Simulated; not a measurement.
CH₇BClNSi (`BN(C)[SiH2]Cl`). Total charge 0; spin multiplicity 1.

Z-matrix (Å, degrees):
```
C
N 1 1.461
H 1 1.093 2 110.9
H 1 1.090 2 109.5 3 -119.9
H 1 1.094 2 111.0 3 120.1
Si 2 1.736 1 117.0 3 -63.6
B 2 1.399 1 122.0 3 116.2
Cl 6 2.058 2 109.9 1 63.6
H 6 1.473 2 109.7 1 -176.8
H 6 1.481 2 109.5 1 -52.3
H 7 1.198 2 119.3 1 1.4
H 7 1.197 2 119.1 1 -178.9
```

List the harmonic frequencies (cm⁻¹, unscaled) at PBE0-D4/def2-TZVP. (Best estimate.)

Computed: 54, 129, 143, 270, 329, 386, 502, 543, 619, 696, 737, 883, 923, 944, 1007, 1054, 1149, 1208, 1223, 1404, 1458, 1489, 1505, 2244, 2293, 2569, 2654, 3041, 3103, 3147.

Is this a minimum?

Yes, all 30 modes are real.

Give the ideal-gas thermochemistry at 298.15 K and 1 bar (rigid rotor, harmonic oscillator; point group C1, symmetry number 1).

Zero-point energy 225.5 kJ/mol; H(298) − E = 247.0 kJ/mol; entropy 353.6 J/(mol·K), of which translation 167.2, rotation 114.4, vibration 72.0; G(298) − E = 141.6 kJ/mol. Modes under 100 cm⁻¹ are hindered rotations or soft bends, so the harmonic entropy is rough.

Rotational constants (cm⁻¹)?

0.1836, 0.06215, 0.05492.

Wall-clock times of runs on this molecule (12 atoms): PBE0-D4/def2-TZVP relaxation, 40 s; PBE0-D4/def2-TZVP vibrational analysis, 3.1 min. They ran on 4 threads of Intel Xeon Platinum 8259CL. The hosts were shared, so the times are rough. The program was a development build.
